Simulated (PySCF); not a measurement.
# Ionisation energy of Po²⁺ by level of theory

Po²⁺ [Xe] 4f14 5d10 6s2 6p2 (3P) → Po³⁺ [Xe] 4f14 5d10 6s2 6p1 (2P), as a difference of total energies. Computed with PySCF 2.14 in cc-pVDZ-PP with ECP60MDF, with a scalar-relativistic core potential. Correlated levels: valence: 5s2 5p6 5d10 frozen. The calculations carry no spin-orbit coupling.

```tsv
method	ionisation energy (eV)
UHF	25.551
M06-2X	26.169
PBE	26.089
MP2 (valence)	25.727
SCS-MP2 (valence)	25.682
CCSD (valence)	25.757
CCSD(T) (valence)	25.760
```

Task: How much does correlation contribute at CCSD(T) (valence)?

Result: 25.760 − (25.551) = 0.209 eV, measured against UHF.

Spin-orbit coupling is strong in these open shells (close to jj coupling). The scalar numbers leave it out and a first-order estimate fails, so it can dominate the gap to the real levels.

Errors of the correlated levels include the incompleteness of this basis and the frozen core.

For comparison: 27.3 ± 0.7 eV (semi-empirical (NIST evaluation); NIST Atomic Spectra Database, ionization energies).
